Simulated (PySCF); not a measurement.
# Spinor energies of Rn⁶⁷⁺ (radon, charge +67)

Start: [Ar] 3d1; 3d3/2 filled at m_j = +3/2. Calculated with PySCF 2.14 in an even-tempered Gaussian basis (15 s from 23 bohr⁻², ratio 2.8; 13 p from 30 bohr⁻², ratio 2.8; 8 d from 30 bohr⁻², ratio 2.8; 3 f from 92 bohr⁻², ratio 3): generalised Hartree-Fock with the X2C-1e Hamiltonian and a Gaussian nucleus; one run each with spin-orbit coupling (SO) switched off, then screened by Boettger's factors.

| spinor shell | electrons | ε, spin-free (eV) | ε, screened SO (eV) | weight of nominal j (screened SO) | rms radius, screened SO (bohr) |
| --- | --- | --- | --- | --- | --- |
| 1s1/2 | 2 | -104383.9 | -104332.1 | 1.000 | 0.0169 |
| 2s1/2 | 2 | -23428.9 | -23411.9 | 1.000 | 0.0677 |
| 2p1/2 | 2 | -20707.2 | -22745.4 | 1.000 | 0.0570 |
| 2p3/2 | 4 | -20707.2 | -19942.1 | 1.000 | 0.0654 |
| 3s1/2 | 2 | -9111.4 | -9106.0 | 1.000 | 0.167 |
| 3p1/2 | 2 | -8307.7 | -8841.9 | 1.000 | 0.157 |
| 3p3/2 | 4 | -8307.7 | -8101.9 | 1.000 | 0.173 |
| 3d3/2 | 1 | -7708.8 | -7802.3 | 1.000 | 0.146 |

```
   quantity     spin-free   screened SO
E (hartree)  -18469.68524  -18523.78503
        M_J           3/2           3/2
       ⟨J²⟩         3.970         3.750
       ⟨L²⟩         6.000         6.114
       ⟨S²⟩         0.750         0.864
```

Each row is a mean over spinors that exchange with the open shell spreads, by up to 31.537 eV (3p1/2).

Breit and QED terms are absent; they matter most for the inner s and p1/2 levels.

Densities and radii are taken from the X2C orbitals without a picture-change correction, which distorts them close to the nucleus.

Without spin-orbit coupling the j labels of p, d and f shells carry no meaning; the spin-free column gives the mean over the occupied spinors of each nl shell, and its ⟨J²⟩ belongs to a mixture of degenerate components.
